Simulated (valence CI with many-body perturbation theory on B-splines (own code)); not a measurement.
The numbers below are computed, except where a source is named.
Fl³³⁺: magnetic and hyperfine properties of the levels

Level of theory: configuration interaction combined with many-body perturbation theory (CI+MBPT): three valence electrons over a frozen Dirac-Fock core [Xe] 4f14 5d10, a basis of 8 s, 8 p, 9 d, 9 f, 6 g, 3 h, 2 i functions for each j, with the one-electron correlation potential Σ1 (screened to all orders), the two-electron term Σ2, the three-electron term Σ3, Breit, model QED; selected single and double excitations, second order for the rest, scaled by the run's own slope (own B-spline code, finite nucleus).

No measured spectrum was set against this ion. As an estimate, large intervals hold to a few tenths of a per cent, small ones and those within an open d or f shell to about a per cent. The start configuration was taken from a lighter ion of the sequence.

A/g_I is the dipole constant over the nuclear g factor μ/I (μ in nuclear magnetons, uniformly magnetised nucleus), B/Q the quadrupole constant per barn. Both hold the static response of the core; the bare values leave it out. Large factors of s and p1/2 electrons are usually good to 5 to 10 %; those of open d and f shells near neutrality can be off by tens of per cent, and small factors of p3/2, d and f electrons come from cancelling terms and can be off by a factor of two or in sign, in half-filled shells by more. B is blank for J = 1/2, where it vanishes, and for nearly pure S terms. Energies count from the lowest level.

Levels are named by their leading jj configuration (3d3/2^4 stands for four electrons in 3d with j = 3/2), which in mixed levels can hold well under half, so a name can repeat and another be missing. Letters in brackets count levels of one name in rising energy.

```tsv
Level	E (cm⁻¹)	g	A/g_I (MHz)	A/g_I bare	B/Q (MHz/b)	B/Q bare
(5f5/2^3) J=9/2	0.0	0.814	7250	6750	919	771
(5f5/2^3) J=3/2	27811	0.802	7250	6600	-475	-415
(5f5/2^3) J=5/2	46504	0.802	7480	6770	666	531
(5f5/2^2 5f7/2) J=11/2 [a]	72918	0.979	4540	5160	2960	2050
(5f5/2^2 5f7/2) J=9/2 [a]	88291	0.997	4260	5240	-2710	-2110
(5f5/2^2 5f7/2) J=5/2 [a]	97975	0.996	4270	4860	-5660	-4290
(5f5/2^2 5f7/2) J=3/2 [a]	98600	1.272	-277	2630	-3080	-2510
(5f5/2^2 5f7/2) J=13/2	98966	1.006	4110	5120	9480	6810
(5f5/2^2 5f7/2) J=7/2 [a]	100500	0.989	4400	5270	-6400	-4800
(5f5/2^2 5f7/2) J=7/2 [b]	112400	1.070	3060	4140	3080	2010
(5f5/2^2 5f7/2) J=15/2	113200	1.023	3810	5050	16300	11700
(5f5/2^2 5f7/2) J=5/2 [b]	120660	1.097	2660	4350	6190	4710
(5f5/2^2 5f7/2) J=1/2	121160	0.233	16800	14100		
(5f5/2^2 5f7/2) J=3/2 [b]	121330	1.052	3450	4950	2000	1680
(5f5/2^2 5f7/2) J=11/2 [b]	123540	1.040	3510	4660	6550	4360
(5f5/2^2 5f7/2) J=9/2 [b]	133240	1.074	2980	4360	6990	4850
(5f5/2 5f7/2^2) J=13/2 [a]	158610	1.049	3440	4290	6670	4770
(5f5/2^2 6s) J=7/2	169980	0.705	-269000	-256000	7550	5900
(5f5/2^2 5f7/2) J=7/2 [c]	172680	1.210	759	3110	9440	6680
(5f5/2 5f7/2^2) J=9/2 [a]	173070	1.074	3020	4420	-4340	-3100
(5f5/2 5f7/2^2) J=15/2	177630	1.079	2910	4220	11900	8420
(5f5/2 5f7/2^2) J=11/2 [a]	178480	1.096	2630	3830	1440	724
(5f5/2 5f7/2^2) J=7/2 [a]	179220	1.108	2420	4020	-1510	-1130
(5f5/2^2 6s) J=9/2	180120	0.983	271000	259000	7910	6200
(5f5/2 5f7/2^2) J=3/2 [a]	181310	1.281	-384	1670	-1240	-771
(5f5/2^2 6s) J=3/2	188000	0.525	-488000	-466000	-3330	-2560
(5f5/2 5f7/2^2) J=5/2 [a]	190750	1.176	1420	3300	-6690	-4980
(5f5/2 5f7/2^2) J=9/2 [b]	191550	1.096	2650	3670	4560	3240
(5f5/2^2 6s) J=5/2	195430	1.059	484000	462000	-4900	-3770
(5f5/2 5f7/2^2) J=1/2	197620	0.423	14600	12000		
(5f5/2 5f7/2^2) J=11/2 [b]	198970	1.090	2720	4300	1970	1340
(5f5/2 5f7/2^2) J=13/2 [b]	202250	1.053	3360	4560	8140	6120
(5f5/2 5f7/2^2) J=3/2 [b]	205990	1.004	4070	4890	5770	4060
(5f5/2 5f7/2^2) J=17/2	206470	1.056	3290	4410	21900	16000
(5f5/2 5f7/2^2) J=5/2 [b]	211150	0.979	4610	5650	-644	-281
(5f5/2 5f7/2^2) J=7/2 [b]	220990	1.142	1920	2510	15600	11400
(5f5/2 5f7/2^2) J=9/2 [c]	229590	1.079	2950	4530	3420	2670
(5f5/2 5f7/2^2) J=7/2 [c]	238680	1.060	3150	4830	4230	3110
(5f5/2^2 6s) J=1/2	238680	2.219	2410000	2300000		
(5f7/2^3) J=15/2	251190	1.097	2640	3620	10100	7310
```

Run time: the calculation behind this took 2.9 min of wall time on one thread of Intel Xeon at 2.3 GHz. The host was shared, so the time is rough.
